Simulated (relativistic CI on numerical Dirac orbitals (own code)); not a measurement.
Radial Dirac CI calculation of Ni III.

Command:

```sh
python run_levels.py task.json out
```

Input:

```
atom Ni  Z=28  charge=2  electrons=26
nucleus A=58  rms_radius_fm=3.7757
hamiltonian dirac-coulomb  breit=off  qed=on  c_scale=1
orbitals kli  potential=per-configuration
slater_scale 1
correlation none
mixing on
grid step=0.0125 r_max=149.1
scf mixing=0.4 start=green max_iterations=150 tolerance=1e-10 node_fill=0.05
configurations
  [Ar] 3d8
  [Ar] 3d7 4s
end
```

Output:

```
SCF 1: [Ar] 3d8
 iter      energy (Ha)   residual   last orbital (Ha)
    1     -1508.194715   1.81e+00     -3.73344
    2     -1517.774552   5.17e-01     -1.90204
    3     -1518.358095   8.54e-02     -1.36838
    4     -1518.404294   1.19e-01     -1.50216
    5     -1518.441628   2.29e-02     -1.40164
    6     -1518.442090   3.50e-04     -1.37940
    7     -1518.442008   1.39e-03     -1.37749
    8     -1518.442095   2.46e-05     -1.37888
    9     -1518.442095   1.91e-05     -1.37888
   10     -1518.442094   6.78e-07     -1.37886
   11     -1518.442094   1.36e-07     -1.37886
   12     -1518.442094   1.31e-09     -1.37886
   13     -1518.442094   6.25e-11     -1.37886
SCF 2: [Ar] 3d7 4s
 iter      energy (Ha)   residual   last orbital (Ha)
    1     -1510.019143   1.71e+00     -1.59458
    2     -1517.520812   5.31e-01     -1.20524
    3     -1518.105242   8.22e-02     -1.04539
    4     -1518.151425   1.00e-01     -1.03810
    5     -1518.171088   2.45e-02     -1.00934
    6     -1518.170638   4.49e-03     -1.00105
    7     -1518.170974   4.22e-04     -1.00148
    8     -1518.170998   8.64e-05     -1.00171
    9     -1518.170997   5.63e-05     -1.00170
   10     -1518.170994   1.95e-06     -1.00167
   11     -1518.170994   3.39e-08     -1.00167
   12     -1518.170994   1.17e-09     -1.00167
   13     -1518.170994   1.49e-10     -1.00167
   14     -1518.170994   9.86e-12     -1.00167
orbital energies (Ha): 2s -37.0618  2p1/2 -32.4530  2p3/2 -31.8114  3s -5.1634  3p1/2 -3.7558  3p3/2 -3.6764  3d3/2 -1.3878  3d5/2 -1.3789
configuration averages (Ha): Dirac-Coulomb, Breit, QED
  3d8                          -1518.442094    0.000000    0.403458
  3d7 4s                       -1518.170994    0.000000    0.403830
levels: no., configuration, term, J, E (cm-1), weight
   1 3d8                    3F   4                0.0  1.00
   2 3d8                    3F   3             1398.7  1.00
   3 3d8                    3F   2             2357.4  0.99
   4 3d8                    1D   2            17038.0  0.91
   5 3d8                    3P   2            20687.8  0.91
   6 3d8                    3P   1            21096.4  1.00
   7 3d8                    3P   0            21385.3  1.00
   8 3d8                    1G   4            26482.2  1.00
   9 3d7 4s                 5F   5            41526.6  1.00
  10 3d7 4s                 5F   4            42494.9  1.00
  11 3d7 4s                 5F   3            43255.9  1.00
  12 3d7 4s                 5F   2            43814.3  1.00
  13 3d7 4s                 5F   1            44179.9  1.00
  14 3d7 4s                 3F   4            51563.5  0.99
lowest total energy -1518.099113 Ha
end: converged
```

Against the reference input this run has: SCF tolerance 1e-10, end of the grid at 149.1 bohr, Breit term off. The reference run ends at -1517.497859 Ha with Breit and QED terms.

With so few configurations and no correlation, terms lie too far apart (by 10 to 50 % or more near neutrality), their order can be wrong, and levels of other configurations are missing. Terms and fine structure of an open d or f shell near neutrality can be off by tens of per cent either way.
